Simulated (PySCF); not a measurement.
## Ionisation energy (adiabatic, 0 K with zero-point energy, eV)

Computed at ωB97X-D3(BJ)/ma-def2-TZVP // PBE0-D3(BJ)/def2-SVP with PySCF (density fitting, grid level 2). Zero-point energies come from unscaled PBE0-D3(BJ)/def2-SVP harmonic frequencies.

```csv
molecule,value
"methylhydrazine, CNN (CH6N2)",7.47
"N,N-dimethylthioformamide, CN(C)C=S (C3H7NS)",8.08
"pyridazine, c1ccnnc1 (C4H4N2)",8.63
"3-methylcyclopentene, C[C@H]1C=CCC1 (C6H10)",8.70
C/C=C/C (C4H8),8.87
"cyclopropyl methyl ketone, CC(=O)C1CC1 (C5H8O)",9.34
"allyl alcohol, C=CCO (C3H6O)",9.70
"propiolamide, C#CC(N)=O (C3H3NO)",9.95
"vinylidene fluoride, C=C(F)F (C2H2F2)",10.11
[GeH3][Br] (BrGeH3),10.53
"chlorosilane, [SiH3]Cl (ClH3Si)",11.33
```

Gas phase, one low conformer a species, no spin-orbit coupling; the best conformer of a species may have been missed, which can turn small differences round.

Cost: 11 timed runs behind this (inputs of 5 to 16 atoms) took 69 s to 49 min of wall time each (median 5.9 min), on one thread of various AMD EPYC, Arm Neoverse and Intel Xeon processors. The hosts were shared with other jobs.
